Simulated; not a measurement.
Consider the atomization: `FC(F)([SiH3])Cl` → C• + Cl• + 2 F• + 3 H• + Si•.

Computed with an electronic-structure code on PBE0-D4/def2-TZVP structures; ΔE is electronic, products minus reactants. CCSD(T)/CBS adds triple-zeta CCSD(T) − MP2 to the extrapolated MP2 energy (def2 sets, frozen cores). This one scheme is used for every species, atoms too. Functionals use def2-TZVPP. Open shells (•) are unrestricted, without spin–orbit coupling. Spin–orbit coupling would lower the free atoms: a little for C, Cl, F, Si.

```
             level  ΔE (eV)
               PBE    27.54
            r2SCAN    27.10
SCS-MP2/def2-TZVPP    26.49
    MP2/def2-QZVPP    27.37
```

Q: What does CCSD(T)/CBS give? (Estimate.)

A: The calculation gave: +26.96 eV. The listed levels differ from it by 0.58, 0.14, -0.47, 0.41 eV.

Largest T1 diagnostic among the species: 0.012.

In def2-TZVPP, CCSD(T) changes the Hartree–Fock value by +7.35 eV (the triples alone add +0.53 eV) and MP2 changes it by +8.10 eV; breaking electron pairs costs correlation energy, which Hartree–Fock lacks. The D4 term adds +0.29 eV with B3LYP and +0.15 eV with PBE0; it sums over pairs of atoms, weighted by their polarisabilities, and B3LYP, whose exchange is more repulsive, gets the larger term. From PBE to PBE0 (25 % exact exchange), in def2-TZVPP and without D4, ΔE moves by −0.76 eV: exact exchange takes away binding that semilocal exchange gives to molecules.

B3LYP here is the variant with VWN-RPA as its local correlation; programs differ in this.

For atomizations the MP2-based limit and the directly extrapolated one differ by several kJ/mol either way, and by 10 to 25 for some Ge, Se and Sn compounds, so smaller differences from it don't rank the levels.

Wall-clock times of runs on species here (8 atoms): PBE0-D4/def2-TZVPP single point, 2.5 s; MP2/def2-QZVPP single point, 19 s; PBE0-D4/def2-TZVP relaxation, 20 s; CCSD(T)/def2-TZVPP single point, 96 s. They ran on 4 threads of Arm Neoverse V1. The hosts were shared with other jobs. The program was a development build.
